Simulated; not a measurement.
Reactions of `B[SiH](N)P`.

Computed with an electronic-structure code on PBE0-D4/def2-TZVP structures; ΔE is electronic, products minus reactants. CCSD(T)/CBS is the MP2 limit (def2-TZVPP, def2-QZVPP) plus CCSD(T) − MP2 in def2-TZVPP, frozen cores. This one scheme is used for every species. Elements past krypton have def2 core potentials. For Sb outer-core shells are correlated without core-valence functions, which leaves a few kJ/mol of doubt a bond. Scalar relativity is left out up to krypton. One conformer a species, not always the lowest.

(1) Order these by ΔE at CCSD(T)/CBS, lowest first. (Estimate.)
A. `B[SiH](N)P` + `N=CO` → `BOC=N` + `N[SiH2]P`
B. `B[SiH](N)P` + `[CH3][Zn][F]` → `[CH3][Zn][PH2]` + `B[SiH](N)F`
C. `B[SiH](N)P` + `CNC` → `CN(C)P` + `B[SiH2]N`
D. `B[SiH](N)P` + `O[SiH2][SiH2]F` → `B[SiH](N)F` + `O[SiH2][SiH2]P`
E. `B[SiH](N)P` + `FC1BO1` → `N[SiH2]P` + `BB1OC1F`
F. `B[SiH](N)P` + `[F][SbH][SiH3]` → `N[SiH](F)P` + `[BH2][SbH][SiH3]`
G. `B[SiH](N)P` + `C#C[SiH2]O` → `BO[SiH2]C#C` + `N[SiH2]P`
H. `B[SiH](N)P` + `[NH2][AlH2]` → `B[NH][AlH2]` + `N[SiH2]P`

Largest T1 diagnostic: 0.016, for `BB1OC1F`.

## Answers

(1) F (-41.2 kcal/mol), G (-34.8 kcal/mol), H (-32.6 kcal/mol), A (-29.0 kcal/mol), B (-20.0 kcal/mol), D (-6.5 kcal/mol), E (-1.8 kcal/mol), C (+12.1 kcal/mol).

Wall times of runs on species here (6 to 12 atoms): PBE0-D4/def2-TZVPP single point (21 runs), 0.75 to 7 s each; PBE0-D4/def2-TZVP vibrational analysis (19 runs), 15 s to 3.6 min each. They ran on 2 to 4 threads of various AMD EPYC, Arm Neoverse and Intel Xeon processors (where recorded). Some hosts were shared, so the times are rough. The program was a development build.
